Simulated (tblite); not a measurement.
Parent: `[CH:1]#[C:2][c:3]1[cH:4][n:5][n:6][cH:7][c:8]1[CH2:9][CH3:10]` with C7–C8–C9–C10 95°, C8H8N2.

Structures optimised with GFN2-xTB, isolated species. One conformer each, not checked by frequencies here.

```json
{"coordinate of the parent": "C1≡C2", "value": "1.201 Å"}
{"coordinate of the parent": "C2–C3", "value": "1.412 Å"}
{"coordinate of the parent": "C3–C4", "value": "1.405 Å"}
{"coordinate of the parent": "C4–N5", "value": "1.314 Å"}
{"coordinate of the parent": "N5–N6", "value": "1.301 Å"}
{"coordinate of the parent": "N6–C7", "value": "1.318 Å"}
{"coordinate of the parent": "C7–C8", "value": "1.396 Å"}
{"coordinate of the parent": "C8–C9", "value": "1.496 Å"}
{"coordinate of the parent": "C9–C10", "value": "1.531 Å"}
{"coordinate of the parent": "C3–C8", "value": "1.397 Å"}
{"coordinate of the parent": "C1–C2–C3", "value": "179.3°"}
{"coordinate of the parent": "C2–C3–C4", "value": "120.8°"}
{"coordinate of the parent": "C2–C3–C8", "value": "122.4°"}
{"coordinate of the parent": "C4–C3–C8", "value": "116.8°"}
{"coordinate of the parent": "C3–C4–N5", "value": "123.0°"}
{"coordinate of the parent": "C4–N5–N6", "value": "120.5°"}
{"coordinate of the parent": "N5–N6–C7", "value": "120.3°"}
{"coordinate of the parent": "N6–C7–C8", "value": "123.9°"}
{"coordinate of the parent": "C7–C8–C9", "value": "122.2°"}
{"coordinate of the parent": "C3–C8–C7", "value": "115.5°"}
{"coordinate of the parent": "C3–C8–C9", "value": "122.2°"}
{"coordinate of the parent": "C8–C9–C10", "value": "110.2°"}
```

Q: How does the shared frame change in `[CH:1]#[C:2][c:3]1[cH:4][n:5][n:6][cH:7][c:8]1[CH:9]([CH3:10])[CH3:11]` with C7–C8–C9–C10 62°, C9H10N2? Atoms pair as C1 = C1, C2 = C2, C3 = C3, C4 = C4, N5 = N5, N6 = N6, C7 = C7, C8 = C8, C9 = C9, C10 = C10 (parent first).

A: 
```tsv
parent	relative	value in the relative	change
C1≡C2	C1≡C2	1.201 Å	0.000
C2–C3	C2–C3	1.413 Å	+0.001
C3–C4	C3–C4	1.406 Å	+0.001
C4–N5	C4–N5	1.313 Å	-0.001
N5–N6	N5–N6	1.302 Å	+0.001
N6–C7	N6–C7	1.317 Å	-0.001
C7–C8	C7–C8	1.398 Å	+0.002
C8–C9	C8–C9	1.504 Å	+0.008
C9–C10	C9–C10	1.530 Å	-0.001
C3–C8	C3–C8	1.396 Å	-0.001
C1–C2–C3	C1–C2–C3	177.8°	-1.5
C2–C3–C4	C2–C3–C4	119.9°	-0.9
C2–C3–C8	C2–C3–C8	123.1°	+0.7
C4–C3–C8	C4–C3–C8	117.0°	+0.2
C3–C4–N5	C3–C4–N5	123.0°	0.0
C4–N5–N6	C4–N5–N6	120.3°	-0.2
N5–N6–C7	N5–N6–C7	120.4°	+0.1
N6–C7–C8	N6–C7–C8	124.1°	+0.2
C7–C8–C9	C7–C8–C9	122.5°	+0.3
C3–C8–C7	C3–C8–C7	115.2°	-0.3
C3–C8–C9	C3–C8–C9	122.3°	+0.1
C8–C9–C10	C8–C9–C10	110.3°	+0.1
```

Of the parent's bonds, C8–C9 changes most (+0.008 Å). Bonds of the relative outside the shared frame: C9–C11 1.531 Å. Point group C1 → Cs.

Q: How does the shared frame change in `[CH:1]#[C:2][c:3]1[c:4]([CH2:5][CH3:6])[cH:7][n:8][n:9][c:10]1[F:11]` with C3–C4–C5–C6 86°, C8H7FN2? Atoms pair as C1 = C1, C2 = C2, C3 = C3, C4 = C10, N5 = N9, N6 = N8, C7 = C7, C8 = C4, C9 = C5, C10 = C6 (parent first).

A: 
| parent | relative | value in the relative | change |
| --- | --- | --- | --- |
| C1≡C2 | C1≡C2 | 1.201 Å | 0.000 |
| C2–C3 | C2–C3 | 1.411 Å | -0.001 |
| C3–C4 | C3–C10 | 1.409 Å | +0.004 |
| C4–N5 | C10–N9 | 1.307 Å | -0.007 |
| N5–N6 | N9–N8 | 1.301 Å | 0.000 |
| N6–C7 | N8–C7 | 1.316 Å | -0.002 |
| C7–C8 | C7–C4 | 1.399 Å | +0.003 |
| C8–C9 | C4–C5 | 1.495 Å | -0.001 |
| C9–C10 | C5–C6 | 1.531 Å | 0.000 |
| C3–C8 | C3–C4 | 1.396 Å | -0.001 |
| C1–C2–C3 | C1–C2–C3 | 178.1° | -1.2 |
| C2–C3–C4 | C2–C3–C10 | 121.1° | +0.3 |
| C2–C3–C8 | C2–C3–C4 | 123.5° | +1.1 |
| C4–C3–C8 | C10–C3–C4 | 115.4° | -1.4 |
| C3–C4–N5 | C3–C10–N9 | 124.5° | +1.5 |
| C4–N5–N6 | C10–N9–N8 | 119.8° | -0.7 |
| N5–N6–C7 | N9–N8–C7 | 120.2° | -0.1 |
| N6–C7–C8 | N8–C7–C4 | 124.1° | +0.2 |
| C7–C8–C9 | C7–C4–C5 | 122.2° | 0.0 |
| C3–C8–C7 | C3–C4–C7 | 116.0° | +0.5 |
| C3–C8–C9 | C3–C4–C5 | 121.7° | -0.5 |
| C8–C9–C10 | C4–C5–C6 | 110.2° | 0.0 |

Of the parent's bonds, C4–N5 changes most (-0.007 Å). Bonds of the relative outside the shared frame: C10–F11 1.335 Å. Point group C1 → C1.

These are computed values.

Of two of the runs behind this (GFN2-xTB geometry optimisation; inputs of 18 atoms), the shorter needed 0.27 s of wall time and the longer 0.77 s, on one thread of Arm Neoverse N1 or Arm Neoverse V1. The hosts were shared, so the times are rough.
